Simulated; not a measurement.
Reactions of Cl2FGeH3Si, SMILES `F[Si](Cl)(Cl)[GeH3]`.

Gas-phase electronic energies from the program, PBE0-D4/def2-TZVP geometries. CBS: MP2 limit from def2 TZ/QZ plus the TZ coupled-cluster correction, frozen cores. This one scheme is used for every species, atoms too. Functionals use def2-TZVPP. Open shells (•) are unrestricted, without spin–orbit coupling. Spin–orbit coupling would lower the free atoms: a little for Cl, F, Si; clearly for Ge. For Ge outer-core shells are correlated without core-valence functions, so the limit isn't a true one: a few kJ/mol of doubt a bond, and 10 to 20 or more in all where bonds break to atoms. Scalar relativity is left out up to krypton. One conformer a species, not always the lowest.

| reaction | HF/CBS(def2) (kJ/mol) | B97M-V (kJ/mol) | ωB97X-V (kJ/mol) |
| --- | --- | --- | --- |
| `F[Si](Cl)(Cl)[GeH3]` + `[OH][GeH3]` → `F[Si](Cl)(Cl)[O][GeH3]` + GeH₄ | -155 | -131 | -125 |
| `F[Si](Cl)(Cl)[GeH3]` + `SS` → `S[S][GeH3]` + `F[SiH](Cl)Cl` | -46 | -32 | -31 |
| `F[Si](Cl)(Cl)[GeH3]` + CH₃OH → `C[O][GeH3]` + `F[SiH](Cl)Cl` | -33 | -12 | -11 |
| `F[Si](Cl)(Cl)[GeH3]` → `F[SiH](Cl)Cl` + `[GeH2]` | 140 | 190 | 188 |
| `F[Si](Cl)(Cl)[GeH3]` + acetic acid → `CC(=O)O[Si](F)(Cl)Cl` + GeH₄ | -96 | -83 | -74 |
| `F[Si](Cl)(Cl)[GeH3]` + `N=C=O` → `O=C=N[Si](F)(Cl)Cl` + GeH₄ | -112 | -93 | -84 |
| `F[Si](Cl)(Cl)[GeH3]` + `N[SiH3]` → `[SiH3][NH][GeH3]` + `F[SiH](Cl)Cl` | -16 | 8 | 5 |
| `F[Si](Cl)(Cl)[GeH3]` → 2 Cl• + F• + Ge• + 3 H• + Si• | 1870 | 2564 | 2541 |
| `F[Si](Cl)(Cl)[GeH3]` + H–F → `F[Si](F)(Cl)[GeH3]` + HCl | -66 | -53 | -49 |
| `F[Si](Cl)(Cl)[GeH3]` → `F[Si]Cl` + `[Cl][GeH3]` | 161 | 188 | 195 |

Task: Give the CCSD(T)/CBS values in the same order. (Best estimate.)

Result: The calculation gave: -125, -33, -8, 182, -75, -83, 3, 2536, -45, 192 kJ/mol.

Largest T1 diagnostic: 0.018, for `N=C=O`.

Wall times of runs on species here (2 to 11 atoms): PBE0-D4/def2-TZVPP single point (21 runs), 0.15 to 11 s each on 2 to 4 threads, plus one NVIDIA H100 GPU for 2 of the runs; PBE0-D4/def2-TZVP vibrational analysis (21 runs), 1.2 s to 3.4 min each on 2 to 4 threads, plus one NVIDIA H100 GPU for 2 of the runs. They ran on various AMD EPYC, Arm Neoverse and Intel Xeon processors (where recorded). Some hosts and some GPUs were shared, so the times are rough. The program was a development build.
